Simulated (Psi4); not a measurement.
F₆Ti (SMILES [F][Ti-2]([F])([F])([F])([F])[F]), charge -2, singlet, geometry from GFN2-xTB (such geometries of metal compounds can be far from the true shape) (a gas-phase anion, which may not be bound at this level); PBE/3-21G in Psi4.

Starting point, a job that works:

The Psi4 input:
```
memory 2 GB

molecule mol {
-2 1
Ti   -0.000000    0.000000    0.000000
F     1.103508   -0.457569   -1.419185
F    -1.103508    0.457569    1.419185
F    -1.179883    0.811629   -1.179118
F    -0.911774   -1.604081   -0.191781
F     0.911774    1.604081    0.191781
F     1.179883   -0.811629    1.179118
}

set {
  basis 3-21g
  reference rks
}

energy('pbe')
print_variables()
```

It converges to -1440.74493 Eh.

Edit:
```diff
 molecule mol {
--2 1
+-2 3
   basis 3-21g
-  reference rks
+  reference uks
 }
```

**Question.** What does the program do after this edit?

**Answer.** The multiplicity was typed as 3. The run doesn't converge: `Could not converge SCF iterations in 100 iterations.`.

Edit:
```diff
 -2 1
-Ti   -0.000000    0.000000    0.000000
-F     1.103508   -0.457569   -1.419185
-F    -1.103508    0.457569    1.419185
-F    -1.179883    0.811629   -1.179118
-F    -0.911774   -1.604081   -0.191781
-F     0.911774    1.604081    0.191781
-F     1.179883   -0.811629    1.179118
+Ti   -0.00000000    0.00000000
+F     1.10350812   -0.45756914   -1.41918531
+F    -1.10350812    0.45756914    1.41918531
+F    -1.17988332    0.81162927   -1.17911828
+F    -0.91177399   -1.60408075   -0.19178056
+F     0.91177399    1.60408075    0.19178056
+F     1.17988332   -0.81162927    1.17911828
 }
```

**Question.** What happens when this is run?

**Answer.** The z coordinate of atom 1 was lost. The program stops before any SCF cycle: `qcelemental.exceptions.MoleculeFormatError: Unprocessable Molecule remnants under [psi4, xyz, xyz+, psi4+]:`.

Edit:
```diff
 -2 1
-Ti   -0.000000    0.000000    0.000000
-F     1.103508   -0.457569   -1.419185
-F    -1.103508    0.457569    1.419185
-F    -1.179883    0.811629   -1.179118
-F    -0.911774   -1.604081   -0.191781
-F     0.911774    1.604081    0.191781
-F     1.179883   -0.811629    1.179118
+Ti   -0.00000000    0.00000000    0.00000000
+F     2.08532812   -0.86468036   -2.68187156
+F    -2.08532812    0.86468036    2.68187156
+F    -2.22965633    1.53375704   -2.22821062
+F    -1.72300313   -3.03127330   -0.36241273
+F     1.72300313    3.03127330    0.36241273
+F     2.22965633   -1.53375704    2.22821062
 }
```

**Question.** Predict the outcome of the edited job.

**Answer.** Coordinates in bohr were typed where the program reads ångström. The run doesn't converge: `Could not converge SCF iterations in 100 iterations.`.

Edit:
```diff
 -2 1
-Ti   -0.000000    0.000000    0.000000
-F     1.103508   -0.457569   -1.419185
-F    -1.103508    0.457569    1.419185
-F    -1.179883    0.811629   -1.179118
-F    -0.911774   -1.604081   -0.191781
-F     0.911774    1.604081    0.191781
-F     1.179883   -0.811629    1.179118
+Tix   -0.00000000    0.00000000    0.00000000
+F     1.10350812   -0.45756914   -1.41918531
+F    -1.10350812    0.45756914    1.41918531
+F    -1.17988332    0.81162927   -1.17911828
+F    -0.91177399   -1.60408075   -0.19178056
+F     0.91177399    1.60408075    0.19178056
+F     1.17988332   -0.81162927    1.17911828
 }
```

**Question.** What happens when this is run?

**Answer.** The element symbol of atom 1 was typed as Tix. The program stops before any SCF cycle: `qcelemental.exceptions.NotAnElementError: Tix`.
